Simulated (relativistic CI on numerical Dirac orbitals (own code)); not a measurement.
# Electric-dipole transitions in Ac³³⁺

These numbers are calculated, not measured: Dirac-Coulomb-Breit CI, KLI orbitals optimised for each configuration, model QED (radiative potential, 1s self-energy scaled to tabulated hydrogen-like ionisation energies), unscaled Slater integrals (own radial code, finite nucleus).

CI space (outside the closed core [Ar] 3d10): 4s2 4p6 4d10 4f10, 4s2 4p6 4d10 4f9 5s, 4s2 4p6 4d9 4f11, 4s2 4p6 4d10 4f8 5s2, 4s2 4p6 4d8 4f12, 4s2 4p5 4d10 4f11, 4s 4p6 4d10 4f11, 4s2 4p4 4d10 4f12, 4s2 4p6 4d10 4f9 6s, 4p6 4d10 4f12, 4s 4p6 4d9 4f12, 4s 4p5 4d10 4f12. Levels of other configurations are missing.

| λ vac (Å) | Lower | Upper | A (s⁻¹) | log gf | S velocity/length |
| --- | --- | --- | --- | --- | --- |
| 58.420 | 4s2 4p6 4d10 4f10 5I_8 [1] | 4s2 4p6 4d10 4f9 5s 5K°_8 [184] | 7.93e+04 | -6.16 | 2.40 |
| 58.765 | 4s2 4p6 4d10 4f10 5I_8 [1] | 4s2 4p6 4d10 4f9 5s 1L°_8 [177] | 5.78e+04 | -6.29 | 2.50 |
| 60.013 | 4s2 4p6 4d10 4f10 5I_8 [1] | 4s2 4p6 4d10 4f9 5s 3K°_8 [151] | 7.00e+04 | -6.19 | 2.71 |
| 60.067 | 4s2 4p6 4d10 4f10 3G_5 [2] | 4s2 4p6 4d10 4f9 5s 3H°_6 [183] | 9.00e+04 | -6.20 | 2.77 |
| 60.348 | 4s2 4p6 4d10 4f10 5I_7 [5] | 4s2 4p6 4d10 4f9 5s 5K°_7 [200] | 1.16e+05 | -6.02 | 2.66 |
| 60.652 | 4s2 4p6 4d10 4f10 5I_7 [5] | 4s2 4p6 4d10 4f9 5s 3I°_7 [190] | 1.45e+05 | -5.92 | 2.79 |
| 61.382 | 4s2 4p6 4d10 4f10 3G_5 [2] | 4s2 4p6 4d10 4f9 5s 5F°_5 [154] | 1.04e+05 | -6.19 | 2.75 |
| 61.883 | 4s2 4p6 4d10 4f10 3H_6 [4] | 4s2 4p6 4d10 4f9 5s 5H°_5 [161] | 1.16e+05 | -6.14 | 2.71 |
| 62.048 | 4s2 4p6 4d10 4f10 5F_5 [9] | 4s2 4p6 4d10 4f9 5s 3G°_5 [191] | 1.73e+05 | -5.96 | 2.77 |
| 62.452 | 4s2 4p6 4d10 4f10 3H_6 [4] | 4s2 4p6 4d10 4f9 5s 5G°_6 [150] | 1.06e+05 | -6.09 | 2.95 |
| 62.706 | 4s2 4p6 4d10 4f10 3F_4 [7] | 4s2 4p6 4d10 4f9 5s 5H°_5 [161] | 1.68e+05 | -5.96 | 2.98 |
| 63.252 | 4s2 4p6 4d10 4f10 5I_7 [5] | 4s2 4p6 4d10 4f9 5s 5H°_7 [140] | 7.89e+04 | -6.15 | 2.89 |
| 64.114 | 4s2 4p6 4d10 4f10 3D_2 [3] | 4s2 4p6 4d10 4f9 5s 5G°_2 [122] | 2.48e+05 | -6.12 | 2.83 |
| 65.368 | 4s2 4p6 4d10 4f10 3G_5 [2] | 4s2 4p6 4d10 4f9 5s 3G°_5 [113] | 2.73e+05 | -5.72 | 2.94 |
| 66.106 | 4s2 4p6 4d10 4f10 3G_5 [2] | 4s2 4p6 4d10 4f9 5s 5G°_6 [111] | 1.59e+05 | -5.87 | 3.42 |
| 66.847 | 4s2 4p6 4d10 4f10 3F_4 [6] | 4s2 4p6 4d10 4f9 5s 3G°_5 [113] | 2.68e+05 | -5.71 | 3.62 |
| 67.178 | 4s2 4p6 4d10 4f10 3F_4 [7] | 4s2 4p6 4d10 4f9 5s 3G°_5 [113] | 1.23e+05 | -6.04 | 3.29 |
| 67.495 | 4s2 4p6 4d10 4f10 3F_4 [7] | 4s2 4p6 4d10 4f9 5s 3F°_4 [112] | 2.62e+05 | -5.79 | 3.29 |
| 69.286 | 4s2 4p6 4d10 4f10 5G_6 [12] | 4s2 4p6 4d10 4f9 5s 5G°_6 [111] | 1.35e+05 | -5.90 | 4.11 |
| 70.073 | 4s2 4p6 4d10 4f10 5G_5 [17] | 4s2 4p6 4d10 4f9 5s 5G°_6 [111] | 1.61e+05 | -5.81 | 4.37 |

Terms are leading LS components. Brackets give the number of a level in order of energy, since labels repeat. The list gives strong lines, with weight on those to low levels, among the lowest 200 of 2897 levels, so that lines to higher ones, which can be the strongest, are missing. Levels whose partners in the same complex of configurations lie outside the list can be far off, and so can their lines. Rates are taken at the computed energies, electric ones in the length gauge. A velocity-to-length ratio far from 1 marks an uncertain rate.

At this charge energies of transitions that change n are usually good to better than 1 %, and those within a shell (Δn = 0) to a few per cent. Terms inside the open d or f shell come out 10 to 20 % too wide with unscaled integrals.

LS names give the leading component of a level, which can be under half, so a name can repeat, a term be missing and a line seem to break the LS rules.

The calculation behind this took 1.7 s on one thread (processor not recorded).
